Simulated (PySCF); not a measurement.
Cards and structures have been mixed up. Pair them.

Structures:
1. `Brc1cccc2cc[nH]c12`
2. `C[N+]#[C-]->[Cu][C](F)(F)F`
3. `[Cl][GeH]` [singlet]
4. `C=CC(F)(F)Br`

Card P (geometry PBE0-D3(BJ)/def2-SVP):
* Rotational constants A, B, C: 5.531, 0.551, 0.551 GHz
* Static isotropic polarisability (wB97X-D/def2-SVPD): 69.8 au
* HOMO energy (wB97X-D/def2-SVPD): -8.46 eV
* Dipole moment (wB97X-D/def2-SVPD): 11.77 D
* Lowest singlet excitation (TDDFT wB97X-D/def2-SVPD): 4.28 eV (290 nm, f = 0.080 summed over 2 states within 0.01 eV)

Card Q (geometry PBE0-D3(BJ)/def2-TZVP):
* Rotational constants A, B, C: 3.634, 1.606, 1.413 GHz
* Point group: C1
* Isotropic shieldings of nuclei other than C and H, by class (GIAO B97-2/pcSseg-2): 236 (2 F), 1681 (1 Br) ppm
* 13C chemical shifts (computed TMS as zero) by class (GIAO B97-2/pcSseg-2): 144.1 (1 C), 143.3 (1 C), 124.5 (1 C) ppm
* Dipole moment (B97-2/pcSseg-2): 2.29 D

Card R (geometry PBE0-D3(BJ)/def2-SVP):
- Rotational constants A, B, C: 1.727, 0.734, 0.515 GHz
- Static isotropic polarisability (CAM-B3LYP/def2-SVPD): 120.7 au
- HOMO energy (CAM-B3LYP/def2-SVPD): -7.36 eV
- Lowest singlet excitation (TDDFT CAM-B3LYP/def2-SVPD): 4.90 eV (253 nm, f = 0.092)
- Dipole moment (CAM-B3LYP/def2-SVPD): 1.53 D
- Strongest line among the 6 lowest singlet transitions (TDDFT CAM-B3LYP/def2-SVPD): S6 at 6.24 eV (199 nm, f = 0.664)
- Point group: Cs

Card S (geometry PBE0-D3(BJ)/def2-TZVP):
* Rotational constants A, B, C: 199.391, 4.441, 4.344 GHz
* Point group: Cs
* HOMO energy (B97-2/pcSseg-2): -6.99 eV
* Isotropic shieldings of nuclei other than C and H, by class (GIAO B97-2/pcSseg-2): 392 (1 Cl), 146 (1 Ge) ppm

All species are isolated and taken at one optimised geometry, non-relativistic unless stated; the electronic structure was computed with PySCF and density fitting. NMR classes are plain means over equivalent atoms (diastereotopic ones count apart unless rotation or inversion swaps them), as if these changed places fast.

Which card belongs to which structure?

P = 2, Q = 4, R = 1, S = 3. What ties each card to its structure:
- 1 (card R), C8H6BrN, monoisotopic mass 195.0 u, 10 heavy atoms: an asymmetric top with C = 0.515 GHz, the lowest such constant on the cards; polarisability 120.7 au for 96 electrons; dipole 1.53 D.
- 2 (card P), C3H3CuF3N, monoisotopic mass 173.0 u, 8 heavy atoms: a nearly prolate symmetric top with C = 0.551 GHz; polarisability 69.8 au for 84 electrons; dipole 11.77 D.
- 3 (card S), ClGeH, monoisotopic mass 109.9 u, 2 heavy atoms: an asymmetric top with C = 4.344 GHz, the highest such constant on the cards.
- 4 (card Q), C3H3BrF2, monoisotopic mass 155.9 u, 6 heavy atoms: 3 C in 3 classes; point group C1; the least shielded carbon (144.1 ppm) is an alkene CH carbon; an asymmetric top with C = 1.413 GHz; dipole 2.29 D. NMR values of atoms bound to Br lack the spin–orbit term that these neighbours bring.

Wall time of the runs: B97-2/pcSseg-2 NMR shielding (2 runs, 3 to 9 atoms), 5 to 65 s each; TDDFT wB97X-D/def2-SVPD (11 atoms), 70 s; PBE0-D3(BJ)/def2-SVP geometry optimisation (2 runs, 11 to 16 atoms), 85 s to 2.8 min each; PBE0-D3(BJ)/def2-TZVP geometry optimisation (2 runs, 3 to 9 atoms), 16 s to 4.5 min each; TDDFT CAM-B3LYP/def2-SVPD (16 atoms), 3.4 min. They ran on one thread of various Arm Neoverse and Intel Xeon processors (where recorded). This isn't a like-for-like benchmark. Some hosts were shared with other jobs.
